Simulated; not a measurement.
Reactions of C$_{3}$H$_{5}$B (`CB1C=C1`).

Gas-phase electronic energies from the program, PBE0-D4/def2-TZVP geometries. CBS: MP2 limit from def2 TZ/QZ plus the TZ coupled-cluster correction, frozen cores. This one scheme is used for every species, atoms too. DFT in def2-TZVPP. Open shells (•) are unrestricted, without spin–orbit coupling. Spin–orbit coupling would lower the free atoms: a little for B, C. Bonds to Br are less sure, by a few kJ/mol each and by 10 to 20 or more in all where they break to atoms, as the def2 sets lack core-valence functions. Scalar relativity is left out up to krypton. Each species was taken in one conformer, which may not be the lowest.

| reaction | CCSD(T)/CBS(def2) (eV) |
| --- | --- |
| `CB1C=C1` + H–F → `FB1C=C1` + CH₄ | -1.03 |
| `CB1C=C1` + `[NH2][Al]([OH])[F]` → `C[NH][Al]([OH])[F]` + `B1C=C1` | 0.90 |
| `CB1C=C1` + HBr → `BrB1C=C1` + CH₄ | -0.72 |
| `CB1C=C1` → B• + 3 C• + 5 H• | ? |
| `CB1C=C1` → `BCC#C` | 1.19 |
| `CB1C=C1` + CH₃OH → `OCB1C=C1` + CH₄ | 0.01 |
| `CB1C=C1` + H₂ → `B1C=C1` + CH₄ | -0.23 |
| `CB1C=C1` + BH₃ → `BB1C=C1` + CH₄ | -0.18 |
| `CB1C=C1` → `B1C=C1` + `[CH2]` (triplet) | ? |
| `CB1C=C1` + `CB(O)S` → `COB(C)S` + `B1C=C1` | ? |

(1) Fill in the missing values. (Best estimate.)

Largest T1 diagnostic: 0.014, for B•.

Answers

(1) Computed: `CB1C=C1` → B• + 3 C• + 5 H•: +38.95 eV; `CB1C=C1` → `B1C=C1` + `[CH2]` (triplet): +4.98 eV; `CB1C=C1` + `CB(O)S` → `COB(C)S` + `B1C=C1`: +0.97 eV.

Wall-clock times of runs on species here (2 to 12 atoms): PBE0-D4/def2-TZVPP single point (18 runs), 0.05 to 8 s each; PBE0-D4/def2-TZVP vibrational analysis (17 runs), 0.15 s to 6.6 min each. They ran on 2 to 4 threads of various AMD EPYC, Arm Neoverse and Intel Xeon processors (where recorded). Some hosts were shared with other jobs. The program was a development build.
